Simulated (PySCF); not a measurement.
Isomers of C3H4O. Isolated molecules, 0 K electronic values unless said otherwise. One relaxed conformer stands for each flexible species; it need not be the lowest. Strings in code marks are SMILES. All members: neutral, multiplicity 1. Level: M06-2X/def2-TZVP (PySCF). Delta-SCF ions had no search for a lower state.  The removal energy is E(N − 1 electrons) − E(N electrons) at the parent's geometry; ε(HOMO) is measured against the vacuum level.

```json
[
 {"species": "`CC1=CO1`", "−ε(HOMO) (eV)": "6.98", "vertical ionisation energy (Delta-SCF) (eV)": "8.17"},
 {"species": "`OC1=CC1` (H–O–C–C torsion 180°)", "−ε(HOMO) (eV)": "7.81", "vertical ionisation energy (Delta-SCF) (eV)": "withheld"},
 {"species": "`CC#CO`", "−ε(HOMO) (eV)": "8.07", "vertical ionisation energy (Delta-SCF) (eV)": "9.44"},
 {"species": "`C=C1CO1`", "−ε(HOMO) (eV)": "8.36", "vertical ionisation energy (Delta-SCF) (eV)": "9.57"},
 {"species": "`O=C1CC1`", "−ε(HOMO) (eV)": "8.39", "vertical ionisation energy (Delta-SCF) (eV)": "9.59"},
 {"species": "`OC1C=C1` (H–O–C–C torsion 97°)", "−ε(HOMO) (eV)": "8.90", "vertical ionisation energy (Delta-SCF) (eV)": "10.15"}
]
```

Q: Fit vertical ionisation energy (Delta-SCF) = a + b·x to the 5 complete rows by least squares, with x = −ε(HOMO) in eV. Give a, b and the rms residual, and predict the withheld value.

A: Means of the 5 rows: x̄ = 8.14, ȳ = 9.384 eV. Σ(x − x̄)² = 2.039 and Σ(x − x̄)(y − ȳ) = 2.0789, so b = 1.020 and a = ȳ − b·x̄ = 1.081 eV. The rms residual is 0.065 eV. At x = 7.81 the line gives 9.05 eV. The run for `OC1=CC1` (H–O–C–C torsion 180°) gave 9.13 eV, so the line is off by 0.08 eV, within twice the rms residual.

Codes: PySCF.
